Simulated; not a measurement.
The numbers below are computed, except where a source is named.
Neutral meitnerium, configuration [Rn] 5f14 6d8 7s1 (a chosen configuration; the ground configuration is not known).

Code: a radial shooting solver on a logarithmic mesh with Libxc functionals. Model: Dirac Kohn-Sham, PBE, spin-unpolarised, spherical densities, finite nucleus; open shells are shared between the two j in proportion to 2j + 1; Fermi nuclear charge, rms radius 6.02 fm (estimated from 0.836 A^(1/3) + 0.57 fm).

Energy parts (hartree):
total: -43950.1889
kinetic: 60892.5072
electron-nucleus: -120015.5004
Hartree: 15837.9016
exchange-correlation: -665.0973

Orbitals (lengths in bohr, moments of r in powers of bohr; <r^-3> diverges for s and p1/2; r(max) is where P^2 peaks; r(90%) holds 90 % of the orbital's charge):
orbital,occ.,eigenvalue (hartree),<r^-3>,r(max),<r^2>,r(90%)
1s1/2,2,-6533.312,-,0.005677,0.0001552,0.0196
2s1/2,2,-1309.563,-,0.03651,0.002214,0.0684
2p1/2,2,-1274.515,-,0.02424,0.001442,0.0579
2p3/2,4,-932.8946,66680,0.03572,0.002591,0.0751
3s1/2,2,-347.8523,-,0.1047,0.01456,0.167
3p1/2,2,-330.7813,-,0.09546,0.01276,0.159
3p3/2,4,-248.7210,17880,0.1178,0.01873,0.190
3d3/2,4,-221.8659,3234,0.08923,0.01375,0.168
3d5/2,6,-207.3578,2204,0.09476,0.01528,0.177
4s1/2,2,-97.51791,-,0.2319,0.06565,0.345
4p1/2,2,-89.23430,-,0.2262,0.06387,0.343
4p3/2,4,-66.12337,5171,0.2673,0.08822,0.402
4d3/2,4,-53.17655,909.9,0.2533,0.08420,0.399
4d5/2,6,-49.33479,598.5,0.2641,0.09123,0.415
4f5/2,6,-32.31374,161.2,0.2168,0.07904,0.399
4f7/2,8,-31.19696,146.8,0.2214,0.08216,0.406
5s1/2,2,-24.34684,-,0.4641,0.2573,0.675
5p1/2,2,-20.70835,-,0.4693,0.2684,0.693
5p3/2,4,-14.25560,1435,0.5476,0.3687,0.812
5d3/2,4,-8.94403,225.2,0.5690,0.4231,0.882
5d5/2,6,-8.01626,144.9,0.5917,0.4602,0.920
6s1/2,2,-4.02799,-,0.9349,1.123,1.42
6p1/2,2,-2.78490,-,0.9886,1.314,1.54
5f5/2,6,-1.85870,27.09,0.6492,0.6919,1.17
5f7/2,8,-1.67823,24.12,0.6625,0.7288,1.20
6p3/2,4,-1.56226,250.1,1.191,1.998,1.92
7s1/2,1,-0.28183,-,2.301,8.556,4.05
6d3/2,3.2,-0.23712,20.20,1.494,4.394,2.99
6d5/2,4.8,-0.15964,11.39,1.599,5.460,3.36
7p1/2,0,-0.08368,-,2.893,16.79,5.87

The highest occupied level is 6d5/2 at -4.344 eV. The density falls to 0.001 e/bohr^3 at r = 4.54 bohr. Summed over all electrons, <r^2> = 81.57 bohr^2, which gives a Langevin (diamagnetic) susceptibility term of -64.6 x 10^-6 cm^3/mol. The electron density at the nucleus is 2.675e+07 e/bohr^3.

Timing: the run behind this took 0.21 s on one thread of AMD EPYC 7R43. The host was shared, so the time is rough.
